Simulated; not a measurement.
Reactions of `CCNC=O`.

Gas-phase electronic energies from the program, PBE0-D4/def2-TZVP geometries. CBS: MP2 limit from def2 TZ/QZ plus the TZ coupled-cluster correction, frozen cores. This one scheme is used for every species. DFT in def2-TZVPP. B3LYP here is the variant with VWN-RPA as its local correlation; programs differ in this. def2 core potentials past Kr. For In, Sn outer-core shells are correlated without core-valence functions, which leaves a few kJ/mol of doubt a bond. One conformer a species, not always the lowest.

```csv
reaction,CCSD(T)/CBS(def2) (kcal/mol)
`CCNC=O` → `C=C(N)OC`,24.3
`CCNC=O` + `N=C(N)N` → `NC(N)=NC=O` + `CCN`,2.0
`CCNC=O` + `C[NH][InH2]` → `C[N](C)[InH2]` + `CNC=O`,?
`CCNC=O` + `CNBS` → `CN(C)BS` + `CNC=O`,8.3
`CCNC=O` + `[CH3][In]([OH])[Cl]` → `CC[O][In]([CH3])[Cl]` + `NC=O`,5.7
`CCNC=O` + `[CH3][Sn]([OH])([Cl])[Cl]` → `CC[O][Sn]([CH3])([Cl])[Cl]` + `NC=O`,?
`CCNC=O` → `C1COCN1`,24.4
`CCNC=O` → `CNC(C)=O`,?
`CCNC=O` → `C/C=C(\N)O`,14.9
`CCNC=O` → `CC(N)C=O`,14.1
```

Fill in the missing values. (Best estimate.)

The calculation gave: `CCNC=O` + `C[NH][InH2]` → `C[N](C)[InH2]` + `CNC=O`: +8.0 kcal/mol; `CCNC=O` + `[CH3][Sn]([OH])([Cl])[Cl]` → `CC[O][Sn]([CH3])([Cl])[Cl]` + `NC=O`: +6.5 kcal/mol; `CCNC=O` → `CNC(C)=O`: -3.7 kcal/mol.

Largest T1 diagnostic: 0.017, for `C[N](C)[InH2]`.

Wall-clock times of runs on species here: PBE0-D4/def2-TZVP vibrational analysis (16 runs), 7 s to 3.6 min each. They ran on 2 to 4 threads of various AMD EPYC, Arm Neoverse and Intel Xeon processors (where recorded), plus one NVIDIA H100 GPU for one of the runs. Some shared hosts and GPUs; development build.
